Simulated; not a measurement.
Reactions of CH6BFOSi (`BO[SiH](C)F`).

Isolated molecules relaxed with PBE0-D4/def2-TZVP; ΔE leaves out vibrations. CCSD(T)/CBS adds triple-zeta CCSD(T) − MP2 to the extrapolated MP2 energy (def2 sets, frozen cores). This one scheme is used for every species, atoms too. Functionals use def2-TZVPP. No spin–orbit coupling; open shells (•) take unrestricted orbitals. Spin–orbit coupling would lower the free atoms: a little for B, C, F, O, Si. For Ge outer-core shells are correlated without core-valence functions, so the limit isn't a true one: a few kJ/mol of doubt a bond, and 10 to 20 or more in all where bonds break to atoms. Scalar relativity is left out up to krypton. Each species was taken in one conformer, which may not be the lowest.

```
                                                          reaction  PBE-D4 (kcal/mol)  HF/CBS(def2) (kcal/mol)  MP2/CBS(def2) (kcal/mol)  ωB97X-V (kcal/mol)
                                    `BO[SiH](C)F` → `OB([SiH3])CF`               76.0                     92.9                      92.0                83.0
                 `BO[SiH](C)F` + `CNCF` → `BN(C)CF` + `C[SiH](O)F`               -2.5                      3.0                      -2.5                -1.0
                                     `BO[SiH](C)F` → `BC[SiH](O)F`               26.9                     32.3                      28.2                28.5
                    `BO[SiH](C)F` → B• + C• + F• + 6 H• + O• + Si•             1041.9                    798.9                    1056.2              1037.3
                            `BO[SiH](C)F` + H₂ → `BO[SiH2]F` + CH₄               -1.7                     -8.2                      -1.9                -2.9
                                   `BO[SiH](C)F` → `C[Si]F` + `BO`               67.8                     75.9                      77.0                74.4
                                     `BO[SiH](C)F` → `B[SiH](F)OC`               63.4                     65.0                      68.7                64.0
                         `BO[SiH](C)F` + H–F → `C[SiH](F)F` + `BO`              -12.8                    -13.0                     -11.0               -12.7
`BO[SiH](C)F` + `C=C[NH][GeH3]` → `B[N]([GeH3])C=C` + `C[SiH](O)F`               -2.9                      3.8                      -3.9                -1.2
             `BO[SiH](C)F` + `C=COC=C` → `BO[SiH](F)C=C` + `C=COC`                7.4                      4.3                       5.8                 6.1
```

Problem. Give the CCSD(T)/CBS values in the same order. (Best estimate.)

Solution. Computed: 87.1, -2.1, 28.4, 1036.4, -2.7, 73.0, 66.0, -11.3, -3.4, 5.5 kcal/mol.

Largest T1 diagnostic: 0.014, for B•.

Wall times of runs on species here (2 to 13 atoms): PBE-D4/def2-TZVPP single point (19 runs), 0.1 to 9.5 s each on 2 to 4 threads, plus one NVIDIA H100 GPU for one of the runs; wB97X-V/def2-TZVPP single point (19 runs), 0.15 to 12 s each on 2 to 4 threads, plus one NVIDIA H100 GPU for one of the runs; PBE0-D4/def2-TZVP relaxation (19 runs), 0.15 to 63 s each on 2 to 4 threads, plus one NVIDIA H100 GPU for one of the runs; PBE0-D4/def2-TZVP vibrational analysis (14 runs), 0.15 s to 2.3 min each on 2 to 4 threads. They ran on various AMD EPYC, Arm Neoverse and Intel Xeon processors (where recorded). Some hosts and some GPUs were shared with other jobs. The program was a development build.
